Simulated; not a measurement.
Rh(trop)3 (C21H15O6Rh). Charge 0, multiplicity 1. Geometry r2SCAN-D4/def2-SVP.

```xyz
43

Rh    0.002    0.003    0.001
O     0.663   -0.754   -1.734
C     0.626    0.090   -2.709
C     1.080   -0.342   -3.976
C     1.148    0.329   -5.193
C     0.787    1.642   -5.514
C     0.258    2.602   -4.645
C    -0.038    2.509   -3.287
C     0.108    1.432   -2.384
O    -0.241    1.622   -1.157
H     1.423   -1.382   -3.959
H     1.547   -0.267   -6.022
H     0.934    1.951   -6.553
H     0.040    3.577   -5.094
H    -0.452    3.401   -2.805
O     0.381   -1.636    1.092
C     1.585   -1.676    1.554
C     1.950   -2.785    2.351
C     3.158   -3.104    2.965
C     4.371   -2.407    2.970
C     4.642   -1.190    2.336
C     3.810   -0.383    1.564
C     2.456   -0.543    1.193
O     1.916    0.378    0.469
H     1.122   -3.490    2.484
H     3.151   -4.044    3.527
H     5.195   -2.861    3.529
H     5.661   -0.808    2.461
H     4.243    0.540    1.163
O    -1.931   -0.416   -0.324
C    -2.711    0.007    0.612
C    -4.098   -0.227    0.472
C    -5.162    0.097    1.310
C    -5.163    0.758    2.542
C    -4.050    1.258    3.226
C    -2.702    1.231    2.876
C    -2.056    0.700    1.737
O    -0.775    0.823    1.658
H    -4.337   -0.754   -0.457
H    -6.145   -0.217    0.941
H    -6.136    0.900    3.022
H    -4.263    1.746    4.184
H    -1.996    1.691    3.576
```

In the def2 sets Rh takes a core potential; there is no spin–orbit coupling. Single mean-field runs in def2-SVP, def2-TZVP are fitted with def2-universal-jkfit. The restricted singlet is unstable towards broken spin symmetry in Hartree–Fock (as tested in another run); at PBE-D4/def2-SVP, PBE-D4/def2-TZVP, BLYP-D4/def2-TZVP, r2SCAN-D4/def2-TZVP and others this wasn't settled.

Task: Estimate the orbital energies around the gap (eV) with PBE-D4/def2-SVP, PBE-D4/def2-TZVP, BLYP-D4/def2-TZVP, r2SCAN-D4/def2-TZVP, PBE0-D4/def2-TZVP.

Result: 
```tsv
orbital	PBE-D4/def2-SVP	PBE-D4/def2-TZVP	BLYP-D4/def2-TZVP	r2SCAN-D4/def2-TZVP	PBE0-D4/def2-TZVP
HOMO−5	-6.05	-6.08	-5.91	-6.27	-7.36
HOMO−4	-6.05	-6.08	-5.91	-6.27	-7.36
HOMO−3	-5.30	-5.36	-5.18	-5.49	-6.69
HOMO−2	-5.14	-5.15	-5.00	-5.36	-6.19
HOMO−1	-4.65	-4.68	-4.53	-4.85	-5.80
HOMO	-4.65	-4.67	-4.53	-4.85	-5.80
LUMO	-2.49	-2.58	-2.41	-2.48	-1.79
LUMO+1	-2.47	-2.54	-2.36	-2.43	-1.76
LUMO+2	-2.47	-2.53	-2.36	-2.43	-1.76
LUMO+3	-2.44	-2.50	-2.33	-2.40	-1.75
LUMO+4	-2.39	-2.48	-2.31	-2.38	-1.69
LUMO+5	-2.39	-2.48	-2.31	-2.38	-1.69
```

Wall times with 43 atoms in the input: PBE-D4/def2-SVP single point, 5.5 s; BLYP-D4/def2-TZVP single point, 9 s; PBE-D4/def2-TZVP single point, 13 s; PBE0-D4/def2-TZVP single point, 13 s; r2SCAN-D4/def2-TZVP single point, 19 s. They ran on one NVIDIA H100 GPU, with 2 threads of AMD EPYC 7R13. Launch command: `dft run in.yaml --threads 2 --pin off --events-out ev --progress --plain --max-ram 22528MiB --backend cuda --devices 0, --max-vram 18GiB`. This isn't a like-for-like benchmark. The hosts and some GPUs were shared with other jobs. The program was a development build.
